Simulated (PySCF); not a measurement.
## Computed properties of pyrazole (C3H4N2), SMILES n1ccc[nH]1

pyrazole (C3H4N2), SMILES c1cn[nH]c1. The structure is a stationary point at B3LYP-D3(BJ)/def2-SVP. Other conformers were not sampled. All values are computed for the isolated molecule unless a solvent is named; none is compared with measurement here.

**Structure.** The optimised structure has Cs symmetry. All 21 harmonic modes at B3LYP-D3(BJ)/def2-SVP (PySCF) are real, so it is a minimum. With heavy atoms numbered as in [cH:1]1[cH:2][n:3][nH:4][cH:5]1, the shortest bond between them is C2–N3 at 1.331 Å and the longest C1–C2 at 1.418 Å.

**Vibrations.** The strongest infrared lines (harmonic, unscaled, degenerate partners summed) lie at 3651 cm⁻¹ (87 km/mol, H 93 %), 756 cm⁻¹ (70 km/mol, H 81 %, C 17 %), 574 cm⁻¹ (52 km/mol, H 52 %, N 43 %). The softest mode is at 574 cm⁻¹ and the zero-point energy is 44.8 kcal/mol.

**Electronic structure.** PBE0/def2-TZVP (PySCF) places the frontier levels at -7.20 and 0.40 eV, a gap of 7.60 eV, and gives a dipole moment of 2.29 D and a mean polarisability of 45.1 bohr³. PBE/def2-TZVP (PySCF) at the same geometry gives -6.12 and -0.59 eV, so its gap is 2.07 eV narrower. An orbital gap is neither the optical nor the fundamental gap.

**Excitations.** TDDFT-ωB97X/def2-SVPD (PySCF) has S1 at 6.87 eV (181 nm, f = 0.092, bright); the most intense of the 10 singlets computed lies at 8.53 eV (f = 0.38). T1 (TDA) is at 4.71 eV. TDDFT-PBE/def2-SVPD (PySCF) puts S1 at 6.34 eV. No vertical singlet excitation falls in the visible range (under 3.1 eV).

**NMR.** GIAO shifts at B3LYP/pcSseg-1 (PySCF) (non-relativistic, atoms alike by connectivity averaged): ¹³C from 113.2 to 147.0 ppm against TMS; ¹H from 6.6 to 9.4 ppm against TMS.

**Solvation.** SMD-M06-2X/6-31G* (PySCF) gives -6.6 kcal/mol in water, -7.2 kcal/mol in ethanol, -6.9 kcal/mol in chlorobenzene (1 M in both phases, gas-phase geometry); of these solvents ethanol holds the molecule best.
